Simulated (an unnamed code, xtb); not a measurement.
One start relaxed at several levels (xtb for GFN2-xTB, else the unnamed code in def2-TZVP; the unnamed code runs restricted): Cl2H6Si3 (intended: SMILES [SiH3][Si@H](Cl)[SiH2]Cl), flat 2D drawing with 0.05 A of noise.

```xyz
11

Si     0.2286     0.9900    -1.1519
Si    -1.0891     0.1043     0.2558
Cl    -2.6144     1.6645    -0.2799
Si     0.4543    -1.2724     0.8860
Cl     1.9939    -2.5219     1.5974
H      1.4178     0.1670    -0.8152
H     -0.7424     2.0811    -1.5727
H      1.2013     1.6654    -2.0696
H     -1.8773    -0.3987     1.2953
H      1.5108    -0.7094    -0.0380
H     -0.4836    -1.7699     1.8928
```
Charge 0, spin multiplicity 1.

Bonds are judged by distance (1.2 times the sum of covalent radii, 1.32 for bridging hydrogen, 1.5 where pieces are held stiffly; atoms across a flat four-ring of two O, N, S or halogen bridges, and doubly bridged s-block atoms, are not joined).

```
level                                                    first stationary point  lowering from it (kcal/mol)                                                                            final structure  point group  Cl–Si bonds (Å)  Si–Si bonds (Å)  Si–H bonds (Å)  lowest mode (cm⁻¹)  rough cost (core-s, shared machine)
--------  ---------------------------------------------------------------------  ---------------------------  -----------------------------------------------------------------------------------------  -----------  ---------------  ---------------  --------------  ------------------  -----------------------------------
GFN2-xTB                                                                minimum                          0.0                                                                                 same bonds           C1   2.031 to 2.053   2.328 to 2.334  1.464 to 1.475                  26                                    -
PBE       very flat minimum (lowest mode 6i cm⁻¹; its symmetry is not resolved)                          0.0  complex of Cl2H4Si3 + H2 (closest contact H···H 3.3 Å), Cl[Si@@H]1[SiH2][Si@@H]1Cl.[H][H]           C1   2.069 to 2.070   2.345 to 2.350  1.496 to 1.497                  6i                                  700
PBE0       very flat minimum (lowest mode 9 cm⁻¹; its symmetry is not resolved)                          0.0  separated Cl2H4Si3 + H2 (closest contact Cl···H 3.3 Å), Cl[Si@@H]1[SiH2][Si@@H]1Cl.[H][H]           C1   2.052 to 2.054   2.333 to 2.337  1.485 to 1.486                   9                                 1000
```

PBE: Another start of this set ends 36.0 kcal/mol lower at this level (the intended structure, SMILES [SiH3][Si@H](Cl)[SiH2]Cl; C1).
PBE, PBE0: Distances between the pieces and their soft modes are only loosely converged.
PBE0: Another start of this set ends 39.8 kcal/mol lower at this level (the intended structure, SMILES [SiH3][Si@H](Cl)[SiH2]Cl; C1).
